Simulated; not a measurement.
Input:

Input:
```yaml
crystal:
  periodic: [false, false, false]
  atoms:
    - {symbol: Ge, position_ang: [-0.31566085, -0.13861252, -0.25058691]}
    - {symbol: O, position_ang: [1.13937697, 0.38824038, 0.88037767]}
    - {symbol: H, position_ang: [0.98613152, 1.32967773, 0.97575993]}
basis:
  gaussian:
    orbitals: def2-TZVPD
hamiltonian:
  xc: {name: LC-wPBE}
total_charge: -1
output: {forces: true}
```

Which total energy does the run end on?

-2152.50857 Eh (LC-wPBE/def2-TZVPD), for the restricted closed-shell singlet of GeOH⁻ at the given geometry. The run does not try the triplet, which may lie lower. The basis has 103 functions.
